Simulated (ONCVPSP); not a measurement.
Pseudopotential generation for zirconium (Zr): ONCV, PBE, scalar-relativistic.

Zr, optimised norm-conserving Vanderbilt (ONCV), made with ONCVPSP 4.0.1 (PBE, scalar-relativistic). Core [Ar] 3d10, reference 4s2 4p6 4d2 5s1 (charge +1). Waves: 4s+5s: rc 1.70 bohr, ncon 4, nbas 7, qcut 9.2 1/bohr, 2 projectors; 4p: rc 1.60 bohr, ncon 4, nbas 8, qcut 9 1/bohr, 3 projectors, debl 1.5 Ha; 4d: rc 2.05 bohr, ncon 3, nbas 7, qcut 5.1 1/bohr, 2 projectors, debl 2.6 Ha. Local part: polynomial inside 1.25 bohr (lpopt 5, dvloc0 2 Ha). Core correction: Teter function fitted to the true core (icmod 2), fcfact 0.3.

(1) Does the generator finish with these settings?

Answers

(1) No. ONCVPSP 4.0.1 stopped with "ERROR pspot: first pseudo wave function has node, program will stop": the optimised pseudo-wave of the first projector has a node, so the radial equation cannot be inverted for a potential. It happened in the s channel.

The ONCVPSP run behind this lasted 0.14 s of wall time on one thread (processor not recorded).
